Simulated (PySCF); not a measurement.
B(H)2(iPr) (C₃H₉B), SMILES CC(B)C. Heavy atoms are numbered as in [BH2:1][CH:4]([CH3:5])[CH3:6]. Hydrogens are named by the atom that carries them.

Geometry optimised at ωB97X-D3(BJ)/def2-SVP. This is a generated structure with no PubChem entry under its InChIKey; it may be hypothetical.

The numbers are results of CAM-B3LYP/def2-TZVP (PySCF), not measurements.

ESP charges are fitted to the potential on shells at 1.4 to 2.0 van der Waals radii. Atomic charges (e), one atom of each kind:

```tsv
atom	ESP fit	Löwdin	Mulliken	meta-Löwdin
B1 (BH2)	0.14	-0.20	-0.05	0.04
H on B1	-0.11	0.06	0.00	0.00
C4 (CH)	0.54	-0.30	-0.04	-0.15
C5 (CH3)	-0.62	-0.28	-0.35	-0.32
H on C4	-0.03	0.20	0.09	0.13
H on C5	0.13	0.12	0.12	0.10
```

Computed Mayer and Wiberg (Löwdin basis) orders of the bonds:
| bond | Mayer | Wiberg |
|---|---|---|
| B1–C4 | 1.06 | 1.30 |
| C4–C5 | 0.96 | 1.20 |
| C4–C6 | 0.96 | 1.20 |
